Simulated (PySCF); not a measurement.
Magnetic shielding above rings: a mixed set.

NICS is the negative of the GIAO shielding at a point without a nucleus: at the ring centre (0) and 1 Å above and below it (1); zz is the component along the ring normal. Level: GIAO PBE0/pcSseg-1 (PySCF, non-relativistic, gas phase) on the GFN2-xTB geometries, one conformer each. Atom numbers follow the mapped SMILES.

Problem. Order these rings by mean NICS(1)zz, lowest (most negative) first (ppm).
A. ring C3–C4–N5–N6–C7–C9 in `[CH3:1][S:2][c:3]1[cH:4][n:5][n:6][c:7]([CH3:8])[c:9]1[CH3:10]`
B. ring C2–C3–C6 in `[CH3:1][C@@H:2]1[C@@H:3]([CH2:4][F:5])[C@@:6]1([CH3:7])[S:8](=[O:9])(=[O:10])[O-:11]` (charge -1)
C. ring C3–C4–C5–C7 in `[CH2:1]=[CH:2][C@@H:3]1[CH2:4][c+:5]2[cH:6][c:7]21` (charge +1)
D. ring N2–N3–C4–C5–N9 in `[CH3:1][n:2]1[n:3][cH:4][c:5]([CH:6]2[CH2:7][CH2:8]2)[n:9]1`
E. ring N4–N5–C6–C7–N9 in `[CH2:1]=[CH:2][CH2:3][n:4]1[n:5][cH:6][c:7]([CH3:8])[n:9]1`
F. ring C3–N4–N5–N6–C8 in `[CH2:1]=[CH:2][c:3]1[n:4][n:5][n:6]([CH3:7])[c:8]1[CH3:9]`
G. ring C2–N3–N4–N5–C6–C8 in `[CH3:1][c:2]1[n:3][n:4][n:5][c:6]([CH3:7])[c:8]1[CH3:9]`

Solution. E (-32.5), D (-31.2), F (-29.3), G (-26.2), A (-24.8), B (-21.2), C (-0.8).

```tsv
SMILES	ring	NICS(0)	NICS(1)	NICS(1)zz	HOMA	rms pucker (Å)	ring atoms with four or more neighbours
C=CCn1ncc(C)n1	5-membered ring with 3 N; formal bonds all aromatic	-13.0	-13.1	-32.5	0.99	0.00	0
Cn1ncc(C2CC2)n1	5-membered ring with 3 N; formal bonds all aromatic	-12.7	-12.9	-31.2	0.98	0.00	0
C=Cc1nnn(C)c1C	5-membered ring with 3 N; formal bonds all aromatic	-11.2	-12.2	-29.3	0.93	0.00	0
Cc1nnnc(C)c1C	6-membered ring with 3 N; formal bonds all aromatic	-3.9	-11.2	-26.2	0.97	0.00	0
CSc1cnnc(C)c1C	6-membered ring with 2 N; formal bonds all aromatic	-5.2	-10.8	-24.8	0.97	0.00	0
C[C@@H]1[C@@H](CF)[C@@]1(C)S(=O)(=O)[O-]	3-membered carbocycle; formal bonds all single	-42.1	-8.6	-21.2	–	0.00	3
C=C[C@@H]1C[c+]2cc21	4-membered carbocycle; formal bonds 1 aromatic, 3 single	9.7	-3.7	-0.8	–	0.01	2
```

NICS(0) gives another order. The isotropic NICS(1) gives the same order. HOMA uses Krygowski's 1993 parameters; it is left out where a ring has a four-coordinate atom, a triple bond, no multiple bond or a kind of bond without parameters. NICS(1) and NICS(1)zz are means over the two faces.

Timing: 7 timed runs behind this (PBE0/pcSseg-1 NMR shielding; inputs of 14 to 21 atoms) took 19 s to 5.1 min of wall time each (median 92 s), on one thread of various Arm Neoverse and Intel Xeon processors (where recorded). Some hosts were shared, so the times are rough.
